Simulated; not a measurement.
Consider the ligand exchange at a Zn–C bond: `[OH][Zn][CH2]Br` + NH₃ → `[NH2][Zn][OH]` + `CBr`.

Program: an electronic-structure code. Geometries: PBE0-D4/def2-TZVP. ΔE: electronic, gas phase. CBS: MP2 limit from def2 TZ/QZ plus the TZ coupled-cluster correction, frozen cores. This one scheme is used for every species. Functionals use def2-TZVPP. For Br outer-core shells are correlated without core-valence functions, which leaves a few kJ/mol of doubt a bond. Scalar relativity is left out up to krypton. Each species was taken in one conformer, which may not be the lowest.

`[OH][Zn][CH2]Br`:

Cartesian coordinates in Å:
```
O 0.609 -0.220 -2.416
Zn 0.095 -0.038 -0.729
C -0.314 0.112 1.147
Br 1.299 -0.411 2.129
H -0.040 -0.007 -3.088
H -0.548 1.123 1.472
H -1.101 -0.559 1.485
```

NH₃:

Cartesian coordinates in Å:
```
N 0.120 -0.130 -0.219
H 0.621 -0.307 0.643
H 0.092 0.875 -0.345
H -0.833 -0.438 -0.078
```

`[NH2][Zn][OH]`:

```xyz
6

N     1.220   -0.162   -0.749
Zn   -0.180    0.129    0.360
O    -1.383    0.502    1.606
H     1.220    0.366   -1.611
H     1.411   -1.128   -0.979
H    -2.289    0.293    1.373
```

`CBr`:

```xyz
5

C    -0.096    0.073    0.141
Br    0.906   -0.690   -1.325
H    -0.239    1.130   -0.065
H     0.479   -0.071    1.051
H    -1.050   -0.443    0.199
```

```tsv
species	r2SCAN energy (Eh)
`[OH][Zn][CH2]Br`	-4468.66383
NH₃	-56.54856
`[NH2][Zn][OH]`	-1911.18335
`CBr`	-2614.03879
```

(1) Work out ΔE.

Largest T1 diagnostic among the species: 0.017.

Results:

(1) ΔE = (-1911.18335) + (-2614.03879) − (-4468.66383) − (-56.54856) = -0.00975 Eh = -25.6 kJ/mol. CCSD(T)/CBS gives -24.9 kJ/mol.

In def2-TZVPP, CCSD(T) changes the Hartree–Fock value by +6.8 kJ/mol (the triples alone add +1.5 kJ/mol) and MP2 changes it by +5.4 kJ/mol. At CCSD(T), def2-SVP lies +7.1 kJ/mol from the extrapolated value and def2-TZVPP −1.1 kJ/mol. Leaving LDA and LC-ωPBE aside and taking each functional with its dispersion term where it has one, the values, not all of them listed here, spread over 7.7 kJ/mol, from CAM-B3LYP-D4 to revPBE-D4.

Wall times of runs on species here (4 to 7 atoms): CCSD(T)/def2-SVP single point (2 runs), 0.51 to 1.2 s each on 2 threads; PBE-D4/def2-TZVPP single point (4 runs), 1.1 to 2.6 s each on 2 to 4 threads; LC-wPBE/def2-TZVPP single point (3 runs), 0.75 to 2.9 s each on 2 to 4 threads; CAM-B3LYP-D4/def2-TZVPP single point (4 runs), 0.56 to 4.3 s each on 2 to 4 threads; CCSD(T)/def2-TZVPP single point (2 runs), 1.6 to 6 s each on 2 threads; PBE0-D4/def2-TZVP vibrational analysis (4 runs), 7.5 s to 2.1 min each on 2 to 4 threads. They ran on AMD EPYC 7R13 or Arm Neoverse V2 (where recorded). Some hosts were shared, and the program was a development build.
